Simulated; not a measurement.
`C=CSC=O` and `O=CSB[SiH3]` differ in one atom or group.

PBE0-D4/def2-TZVP geometries, multiplicity 1. Each molecule was computed in one conformer, which needn't be the lowest.

| property | `C=CSC=O` |
| --- | --- |
| HOMO–LUMO gap (B3LYP/def2-TZVPP) / eV | 5.45 |
| LUMO energy (B3LYP/def2-TZVPP) / eV | -1.46 |
| HOMO energy (PBE0/def2-TZVPP) / eV | -7.12 |
| size of the dipole moment (PBE/def2-TZVPP) / D | 1.53 |
| size of the dipole moment (B3LYP/def2-TZVPP) / D | 1.63 |
| HOMO energy (PBE/def2-TZVPP) / eV | -6.09 |

Question: Give the same properties after the change, and the shifts. (Estimate.)

Answer: Computed: 
```csv
property,`O=CSB[SiH3]`,shift
HOMO–LUMO gap (B3LYP/def2-TZVPP) / eV,5.18,-0.27
LUMO energy (B3LYP/def2-TZVPP) / eV,-2.58,-1.12
HOMO energy (PBE0/def2-TZVPP) / eV,-7.98,-0.86
size of the dipole moment (PBE/def2-TZVPP) / D,1.68,0.15
size of the dipole moment (B3LYP/def2-TZVPP) / D,1.95,0.32
HOMO energy (PBE/def2-TZVPP) / eV,-6.60,-0.51
```

With PBE0 the HOMO falls by 0.86 eV and the LUMO falls by 1.19 eV, so the gap narrows by about 0.33 eV. PBE moves the HOMO by -0.51 eV and ωB97M-V by -1.01 eV. Dipoles are sizes alone; their direction can turn.

B3LYP here is the variant with VWN-RPA as its local correlation; programs differ in this.

Positive LUMOs are unbound, so they and the gaps depend on the basis.

Wall times of runs on species here (9 to 10 atoms): PBE0-D4/def2-TZVPP single point (2 runs), 1.6 to 4.4 s each on 2 to 4 threads; PBE0-D4/def2-TZVP vibrational analysis, 3.2 min on 2 threads. They ran on AMD EPYC 9R45 or Arm Neoverse V1. The hosts were shared, so the times are rough. The program was a development build.
